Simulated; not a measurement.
Valence configurations of Es II (all share [Rn]). All-electron calculation, Dirac Kohn-Sham, PBEsol, spin-unpolarised, spherical densities, point nucleus; open shells fill j = l - 1/2 first. Program: a radial shooting solver on a logarithmic mesh with Libxc functionals. Energies are relative to 5f11 7s1; eigenvalues in eV.

| valence | E (eV) | e(5f5/2) | e(5f7/2) | e(6d3/2) | e(7p1/2) | e(7s1/2) |
|---|---|---|---|---|---|---|
| 5f11 7s1 | 0.000 | -11.988 | -10.209 | - | - | -9.461 |
| 5f11.5 7s0.5 | 0.067 | -9.435 | -7.708 | - | - | -8.687 |
| 5f12 | 0.940 | -7.152 | -5.477 | - | - | - |
| 5f11 6d0.5 7s0.5 | 1.378 | -11.380 | -9.603 | -6.356 | - | -9.152 |
| 5f11 6d1 | 2.794 | -10.824 | -9.050 | -5.999 | - | - |
| 5f11 7p1 | 3.561 | -13.160 | -11.378 | - | -6.579 | - |
| 5f10.5 7s0.5 7p1 | 4.650 | -15.883 | -14.049 | - | -7.061 | -10.887 |
| 5f10 6d1 7s1 | 4.807 | -16.108 | -14.231 | -8.039 | - | -10.265 |
| 5f10 6d2 | 7.148 | -14.737 | -12.865 | -7.164 | - | - |
| 5f9.5 6d1.5 7s1 | 8.263 | -18.212 | -16.285 | -8.645 | - | -10.600 |

NIST lists [Rn] 5f11 7s1 as the ground configuration; this level of theory agrees among the configurations tried. The energies are those of spherical spin-averaged densities, not of single terms.

Time and hardware: 10 timed runs behind this needed 0.31 to 0.38 s of wall time each (median 0.34 s), on one thread (processor not recorded).
